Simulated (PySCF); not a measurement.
Intended: trifluoroacetic acid (C₂HF₃O₂), singlet, at a GFN2-xTB geometry, R2SCAN/6-31G run with PySCF.

PySCF was given this input:
```python
from pyscf import gto, scf, dft

mol = gto.Mole()
mol.atom = '''
O     1.58117628   -0.84821747    0.38900017
C     0.94347052    0.23215721   -0.01055559
O     1.42485188    1.27590560   -0.32008031
C    -0.59069935   -0.04820435   -0.02532297
F    -1.02806939   -0.38485394    1.19219374
F    -1,27633644    1.01849029   -0.42372265
F    -0.88562209   -1.05668212   -0.85174030
H     2.54539899   -0.71781028    0.41333544
'''
mol.basis = '6-31g'
mol.charge = 0
mol.spin = 0
mol.verbose = 3
mol.build()

mf = dft.RKS(mol)
mf.xc = 'r2scan'
mf.kernel()
```

The log (banner, timings and long lists left out):

```
SCF not converged.
SCF energy = -525.756663994382
```

Question: Why isn't this the intended calculation, and what should change?

Answer: A coordinate of atom 6 has a decimal comma. The run doesn't converge: `SCF not converged.`. Mend: use a decimal point.
```diff
 mol.atom = '''
-O     1.58117628   -0.84821747    0.38900017
-C     0.94347052    0.23215721   -0.01055559
-O     1.42485188    1.27590560   -0.32008031
-C    -0.59069935   -0.04820435   -0.02532297
-F    -1.02806939   -0.38485394    1.19219374
-F    -1,27633644    1.01849029   -0.42372265
-F    -0.88562209   -1.05668212   -0.85174030
-H     2.54539899   -0.71781028    0.41333544
+    O     1.581176   -0.848217    0.389000
+    C     0.943471    0.232157   -0.010556
+    O     1.424852    1.275906   -0.320080
+    C    -0.590699   -0.048204   -0.025323
+    F    -1.028069   -0.384854    1.192194
+    F    -1.276336    1.018490   -0.423723
+    F    -0.885622   -1.056682   -0.851740
+    H     2.545399   -0.717810    0.413335
 '''
```
The mended run converges to -526.39569 Eh.
